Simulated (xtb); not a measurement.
C₅H₁₃O₃Si (SMILES CCO[Si](C)([O])OCC), doublet, at a GFN2-xTB geometry, atoms displaced at random by about 0.06 Å a coordinate; xtb with GFN2-xTB.

A correct input:

Input for xtb:
```
$ xtb mol.xyz --gfn 2 --chrg 0 --uhf 1 --ohess --json

# file mol.xyz
22

C      2.94258462     0.36422333     0.62422147
C      1.71794423     1.22680833     0.87701252
O      0.59834212     0.43045714     0.73711573
Si     0.00532864    -0.34356727    -0.57370828
C      0.51953678    -2.22804034    -0.45284494
O      0.58567358     0.07363634    -2.00075212
O     -1.60675541    -0.59820434    -0.42412898
C     -2.41579217    -0.15390656     0.49876823
C     -2.48865369     1.36797247     0.58443179
H      3.76493526     0.99165045     0.97831326
H      2.99147611    -0.50575271     1.23996828
H      2.84854888     0.07740683    -0.50730950
H      1.64615527     2.20336879     0.39528720
H      1.72302478     1.38551103     2.12244297
H      1.62882591    -2.28036701    -0.61331973
H      0.45515791    -2.32535877     0.70196124
H     -0.08255455    -2.80649658    -0.94411813
H     -3.45212200    -0.71490096     0.31753841
H     -2.19545840    -0.56946237     1.54667497
H     -2.85361171     1.91042324    -0.25926212
H     -3.31772579     1.62985017     1.23151266
H     -1.55497441     1.83976879     0.80133669
```

It converges to -31.32173 Eh.

Edit:
```diff
-$ xtb mol.xyz --gfn 2 --chrg 0 --uhf 1 --ohess --json
+$ xtb mol.xyz --gfn 2 --chrg 0 --uhf 1 --hess --json
```

What happens when this is run?

--hess was run on a geometry that wasn't optimised. The run ends without an error, but with the wrong result: -31.25196 Eh against -31.32173 Eh for the correct input (43.78 kcal/mol). Signs: gap 7.97 eV in place of 7.85 eV; gradient norm 0.264 Eh/bohr in place of 0.001 Eh/bohr.

Edit:
```diff
-$ xtb mol.xyz --gfn 2 --chrg 0 --uhf 1 --ohess --json
+$ xtb mol.xyz --gfn 3 --chrg 0 --uhf 1 --ohess --json
```

Predict the outcome of the edited job.

--gfn 3 names no method. The program accepts it and gives the same energy as the correct input, -31.32173 Eh, so here the slip does no harm.

Edit:
```diff
-$ xtb mol.xyz --gfn 2 --chrg 0 --uhf 1 --ohess --json
+$ xtb mol.xyz --gfn 2 --chrg 0 --uhf 1 --ohess --solvent --json
```

Predict the outcome of the edited job.

An option is misspelt. The program ignores the option; the run is otherwise unchanged.

Edit:
```diff
-$ xtb mol.xyz --gfn 2 --chrg 0 --uhf 1 --ohess --json
+$ xtb mol.xyz --gfn 2 --chrg 0 --uhf 1 --ohess --iterations 3 --json
```

Predict the outcome of the edited job.

--iterations 3 is too few SCF cycles. The run doesn't converge: `-1- scf: Self consistent charge iterator did not converge`.
